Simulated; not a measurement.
Reactions of CH$_{4}$BNSe (`BC(N)=[Se]`).

Isolated molecules relaxed with PBE0-D4/def2-TZVP; ΔE leaves out vibrations. CCSD(T)/CBS is the MP2 limit (def2-TZVPP, def2-QZVPP) plus CCSD(T) − MP2 in def2-TZVPP, frozen cores. This one scheme is used for every species. For Se outer-core shells are correlated without core-valence functions, which leaves a few kJ/mol of doubt a bond. Scalar relativity is left out up to krypton. Each species was taken in one conformer, which may not be the lowest. Close contacts that the SMILES don't draw, and that count in the energies: Se···B 2.27 Å in `BC(N)=[Se]`.

```tsv
reaction	CCSD(T)/CBS(def2) (eV)
`BC(N)=[Se]` + `COC(O)S` → `BSC(O)OC` + `NC=[Se]`	-0.54
`BC(N)=[Se]` + `FCCCl` → `BCCCl` + `NC(F)=[Se]`	0.30
`BC(N)=[Se]` + H–F → `NC(F)=[Se]` + BH₃	1.30
`BC(N)=[Se]` + `FC[SiH2]S` → `BC[SiH2]S` + `NC(F)=[Se]`	-0.20
`BC(N)=[Se]` + `CCCF` → `BC(F)CC` + `NC=[Se]`	?
`BC(N)=[Se]` + `C=CNC` → `BN(C)C=C` + `NC=[Se]`	?
`BC(N)=[Se]` + `N=C(O)[SiH3]` → `B/N=C(/O)[SiH3]` + `NC=[Se]`	-0.51
`BC(N)=[Se]` + `C[SiH](O)F` → `BO[SiH](C)F` + `NC=[Se]`	-0.81
```

(1) Fill in the missing values. (Best estimate.)

Largest T1 diagnostic: 0.018, for `BC(N)=[Se]`.

Results:

(1) The calculation gave: `BC(N)=[Se]` + `CCCF` → `BC(F)CC` + `NC=[Se]`: +0.71 eV; `BC(N)=[Se]` + `C=CNC` → `BN(C)C=C` + `NC=[Se]`: -1.08 eV.

Wall-clock times of runs on species here (2 to 13 atoms): PBE0-D4/def2-TZVPP single point (19 runs), 0.15 to 4.7 s each on 2 to 4 threads, plus one NVIDIA H100 GPU for one of the runs; PBE0-D4/def2-TZVP vibrational analysis (14 runs), 1.2 s to 3.4 min each on 2 to 4 threads. They ran on various AMD EPYC, Arm Neoverse and Intel Xeon processors (where recorded). Some hosts and some GPUs were shared with other jobs. The program was a development build.
